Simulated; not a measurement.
Species: Hs XIII. Configuration: [Rn] 5f10 (the NIST ground configuration).

Method: scalar-relativistic Kohn-Sham, PBE, spin-polarised, spherical densities, finite nucleus; open shells are filled with parallel spins first (spin-orbit coupling, left out, can overturn this in heavy ions); Fermi nuclear charge, rms radius 5.97 fm (estimated from 0.836 A^(1/3) + 0.57 fm); computed with a radial shooting solver on a logarithmic mesh with Libxc functionals.

Energy parts (hartree):
total: -42482.3459
kinetic: 54575.4285
electron-nucleus: -110963.0363
Hartree: 14532.6612
exchange-correlation: -627.3993

Orbitals (lengths in bohr, moments of r in powers of bohr):
orbital  occ.  eigenvalue (hartree)      <r^2>       <r^4>
1s down     1             -6407.116  0.0001598   7.843e-08
1s up       1             -6407.116  0.0001598   7.843e-08
2s up       1             -1287.722   0.002335   9.794e-06
2s down     1             -1287.720   0.002334   9.794e-06
2p up       3             -994.1341   0.002341  0.00001108
2p down     3             -994.1322   0.002341  0.00001108
3s up       1             -347.4789    0.01511   0.0003466
3s down     1             -347.4410    0.01511   0.0003465
3p up       3             -268.6831    0.01764   0.0004872
3p down     3             -268.6411    0.01764   0.0004871
3d up       5             -216.9944    0.01498   0.0003889
3d down     5             -216.9605    0.01498   0.0003888
4s up       1             -102.8476    0.06766    0.006518
4s down     1             -102.8234    0.06766    0.006518
4p up       3             -77.28567    0.08387     0.01016
4p down     3             -77.26625    0.08386     0.01015
4d up       5             -57.59132    0.09040     0.01236
4d down     5             -57.56897    0.09036     0.01234
4f up       7             -38.77204    0.08260     0.01154
4f down     7             -38.73589    0.08255     0.01151
5s up       1             -31.51731     0.2637     0.09625
5s down     1             -31.41428     0.2632     0.09586
5p up       3             -23.05090     0.3462      0.1679
5p down     3             -22.92496     0.3457      0.1675
5d up       5             -15.92392     0.4414      0.2823
5d down     5             -15.78996     0.4415      0.2830
6s up       1             -11.08945      1.024       1.429
6s down     1             -10.99837      1.032       1.451
5f up       7              -9.25341     0.6241      0.6138
5f down     3              -9.12499     0.6288      0.6260
6p up       3              -8.53716      1.421       2.758
6p down     3              -8.47519      1.434       2.808

The highest occupied level is 6p down at -230.62 eV. Spin moment in Bohr magnetons: 4. For comparison, the ionisation energy in NIST's Atomic Spectra Database is 258 eV (theoretical). In exact Kohn-Sham theory the highest level is minus the ionisation energy, but local and semilocal functionals leave it too shallow, through self-interaction and a potential that decays too fast; potentials with the right tail come closer. The spin density at the nucleus is -35.6 e/bohr^3 (1s 0.1, 2s -9.7, 3s -66.4, 4s 60.8, 5s -159.8, 6s 139.4).

Time and hardware: the run behind this needed 0.34 s on one thread (processor not recorded).
